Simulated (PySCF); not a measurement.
Species: C4H4F3O (charge -1).
Atom-mapped SMILES: `[O-:1]/[CH:2]=[CH:3]\[CH2:4][C:5]([F:6])([F:7])[F:8]` (hydrogens: H9 on C2; H10 on C3; H11, H12 on C4)

The geometry is computed with GFN2-xTB (gas phase).

Task: Give the optimised bond lengths and angles.

Result: 
```json
{"bond": "O1–C2", "length (pm)": "125.6"}
{"bond": "C2=C3", "length (pm)": "136.3"}
{"bond": "C3–C4", "length (pm)": "149.8"}
{"bond": "C4–C5", "length (pm)": "150.8"}
{"bond": "C5–F6", "length (pm)": "135.5"}
{"bond": "C5–F7", "length (pm)": "137.2"}
{"bond": "C5–F8", "length (pm)": "134.1"}
{"bond": "C2–H9", "length (pm)": "112.6"}
{"bond": "C3–H10", "length (pm)": "108.0"}
{"bond": "C4–H11", "length (pm)": "109.3"}
{"bond": "C4–H12", "length (pm)": "110.2"}
```

A selection of angles:
```json
{"angle": "O1–C2–C3", "degrees": "128.4"}
{"angle": "O1–C2–H9", "degrees": "117.9"}
{"angle": "C3–C2–H9", "degrees": "113.6"}
{"angle": "C2–C3–C4", "degrees": "120.0"}
{"angle": "C2–C3–H10", "degrees": "121.8"}
{"angle": "C4–C3–H10", "degrees": "118.2"}
{"angle": "C3–C4–C5", "degrees": "112.8"}
{"angle": "C3–C4–H11", "degrees": "106.6"}
{"angle": "C3–C4–H12", "degrees": "114.2"}
{"angle": "C5–C4–H11", "degrees": "108.3"}
{"angle": "C5–C4–H12", "degrees": "105.5"}
{"angle": "H11–C4–H12", "degrees": "109.4"}
{"angle": "C4–C5–F6", "degrees": "113.4"}
{"angle": "C4–C5–F8", "degrees": "115.4"}
{"angle": "F6–C5–F7", "degrees": "103.7"}
{"angle": "F6–C5–F8", "degrees": "105.5"}
```

Dihedral angles: O1–C2–C3–C4 1° (synperiplanar); C2–C3–C4–C5 121° (anticlinal); C3–C4–C5–F6 64° (synclinal). The mirror-image conformer, all signs reversed, is as good.

The 3 C–C bonds span 1.363 Å (C2=C3, drawn double in one of several resonance forms) to 1.508 Å (C4–C5, drawn single), a spread of 0.145 Å. C3 (carbon bonded to 2 C and H) is planar (angles 121.8°, 120.0° and 118.2°, sum 360.0°, 0.00 Å off the plane of its three neighbours). C2 (vinylic carbon bearing oxygen) is planar (angles 128.4°, 117.9° and 113.6°, sum 360.0°, 0.01 Å off the plane of its three neighbours). Of the pairs four or more bonds apart, O1···H11 is among the closest relative to their van der Waals radii: 2.41 Å, 89 % of the sum of Bondi's values. The 3 C–F bonds span 1.341 Å (C5–F8, drawn single) to 1.372 Å (C5–F7, drawn single), a spread of 0.031 Å.

Point group: C1 (no symmetry element, even within 0.4 Å). GFN2-xTB frequencies: not computed here.

Cost: the TDDFT CAM-B3LYP/def2-SVPD run behind this (12 atoms in its input) needed 64 s of wall time on one thread (processor not recorded).
